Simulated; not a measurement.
Cu(AsMe3)(CN) (C₄H₉AsCuN). Charge 0, multiplicity 3. Geometry r2SCAN-D4/def2-SVP, that of the neutral singlet; atoms count from 1.

| atom | x (Å) | y (Å) | z (Å) |
| --- | --- | --- | --- |
| Cu1 | 1.709 | -1.205 | -0.930 |
| As2 | 0.009 | -0.005 | -0.007 |
| C3 | -0.251 | 1.804 | -0.676 |
| C4 | -1.782 | -0.745 | -0.190 |
| C5 | 0.104 | 0.303 | 1.912 |
| H6 | -1.095 | 2.287 | -0.160 |
| H7 | -0.452 | 1.767 | -1.756 |
| H8 | 0.665 | 2.388 | -0.510 |
| H9 | -2.025 | -0.850 | -1.258 |
| H10 | -1.814 | -1.741 | 0.274 |
| H11 | -2.521 | -0.088 | 0.293 |
| H12 | 0.123 | -0.664 | 2.435 |
| H13 | 1.030 | 0.846 | 2.148 |
| H14 | -0.764 | 0.889 | 2.251 |
| C15 | 3.094 | -2.184 | -1.678 |
| N16 | 3.969 | -2.803 | -2.149 |

At PBE0-D4/def2-TZVP a singlet of charge 0 lies 4.71 eV below the triplet at the same geometry.

Question: Estimate the Mulliken populations from the PBE0/def2-TZVP orbitals of the program.

Answer: 
| atom | charge (e) | spin (α − β) | d electrons |
| --- | --- | --- | --- |
| Cu1 | -0.09 | 1.39 | 9.33 |
| As2 | 0.46 | 0.38 | – |
| C3 | -0.38 | -0.04 | – |
| C4 | -0.39 | -0.04 | – |
| C5 | -0.45 | -0.02 | – |
| H6 | 0.12 | 0.04 | – |
| H7 | 0.14 | 0.01 | – |
| H8 | 0.13 | 0.03 | – |
| H9 | 0.14 | 0.01 | – |
| H10 | 0.13 | 0.03 | – |
| H11 | 0.12 | 0.03 | – |
| H12 | 0.16 | 0.01 | – |
| H13 | 0.16 | 0.00 | – |
| H14 | 0.15 | 0.00 | – |
| C15 | -0.30 | 0.04 | – |
| N16 | -0.09 | 0.12 | – |
Mulliken values depend strongly on the basis.

Question: Where does the spin sit?

Answer: Summed by element: Cu 1.39, As 0.38, C -0.05, H 0.16, N 0.12, of 2 unpaired in all. Largest on single atoms: Cu1 1.39, As2 0.38, N16 0.12.

Question: And the Mayer bond orders between heavy atoms (over 0.3)?

Answer: Cu1–As2 1.10 (2.28 Å); Cu1–C15 0.79 (1.85 Å); As2–C3 0.77 (1.95 Å); As2–C4 0.79 (1.95 Å); As2–C5 0.95 (1.95 Å); C15–N16 2.87 (1.17 Å).
